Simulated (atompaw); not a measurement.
# Plane-wave convergence, PAW (atompaw) potential for neon (Ne)

Ne, PAW, made with atompaw 4.2.0.5 (PBE, scalar-relativistic). Core [He], reference 2s2 2p6. Waves: 2s (bound); 2s channel at -1.4 Ry; 2p (bound); 2p channel at 0.05 Ry; 3d channel at 0.15 Ry. Local part: bessel scheme, radius 0.80 bohr. Core correction: smooth core density matched at 1.05 bohr. Augmentation charge: sinc compensation charge, radius 0.90 bohr; PAW radius 1.25 bohr; waves and projectors: bloechl.

The pseudo-atom Hamiltonian at the reference potential is diagonalised in spherical Bessel functions j_l(qr) that vanish at 20 bohr, with q² up to the cutoff. All-electron valence levels (Ry): 2s -2.6757, 2p -0.9800.

Problem. How do the lowest levels (Ry) of each channel move with the cutoff, and are there ghosts?

Solution.

```json
{"cutoff (Ry)": "8", "s #1": "-2.3107", "s #2": "-0.0009", "p #1": "-0.0849", "p #2": "0.0523", "d #1": "0.0812", "d #2": "0.1960", "f #1": "0.1214", "f #2": "0.2670", "Σ f·Δε (mRy)": "6101.0"}
{"cutoff (Ry)": "12", "s #1": "-2.5286", "s #2": "-0.0045", "p #1": "-0.3198", "p #2": "0.0472", "d #1": "0.0812", "d #2": "0.1960", "f #1": "0.1214", "f #2": "0.2670", "Σ f·Δε (mRy)": "4255.8"}
{"cutoff (Ry)": "21", "s #1": "-2.6529", "s #2": "-0.0065", "p #1": "-0.7279", "p #2": "0.0448", "d #1": "0.0812", "d #2": "0.1960", "f #1": "0.1214", "f #2": "0.2670", "Σ f·Δε (mRy)": "1558.6"}
{"cutoff (Ry)": "30", "s #1": "-2.6707", "s #2": "-0.0068", "p #1": "-0.9000", "p #2": "0.0442", "d #1": "0.0812", "d #2": "0.1960", "f #1": "0.1214", "f #2": "0.2670", "Σ f·Δε (mRy)": "490.4"}
{"cutoff (Ry)": "45", "s #1": "-2.6754", "s #2": "-0.0068", "p #1": "-0.9681", "p #2": "0.0440", "d #1": "0.0812", "d #2": "0.1960", "f #1": "0.1214", "f #2": "0.2670", "Σ f·Δε (mRy)": "72.2"}
{"cutoff (Ry)": "55", "s #1": "-2.6757", "s #2": "-0.0068", "p #1": "-0.9761", "p #2": "0.0440", "d #1": "0.0812", "d #2": "0.1960", "f #1": "0.1214", "f #2": "0.2670", "Σ f·Δε (mRy)": "23.6"}
{"cutoff (Ry)": "80", "s #1": "-2.6757", "s #2": "-0.0069", "p #1": "-0.9799", "p #2": "0.0440", "d #1": "0.0812", "d #2": "0.1960", "f #1": "0.1214", "f #2": "0.2670", "Σ f·Δε (mRy)": "0.8"}
{"cutoff (Ry)": "100", "s #1": "-2.6757", "s #2": "-0.0070", "p #1": "-0.9800", "p #2": "0.0440", "d #1": "0.0812", "d #2": "0.1960", "f #1": "0.1214", "f #2": "0.2670", "Σ f·Δε (mRy)": "0.0"}
{"cutoff (Ry)": "400", "s #1": "-2.6757", "s #2": "-0.0080", "p #1": "-0.9800", "p #2": "0.0439", "d #1": "0.0812", "d #2": "0.1960", "f #1": "0.1214", "f #2": "0.2670", "Σ f·Δε (mRy)": "0.0"}
```

Result: no extra level below or beside the all-electron valence levels (s, p, d, f tested); 10 mRy is reached at 70 Ry and 1 mRy at 80 Ry.

Cost: the atompaw run behind this took 4.3 s on one thread (processor not recorded).
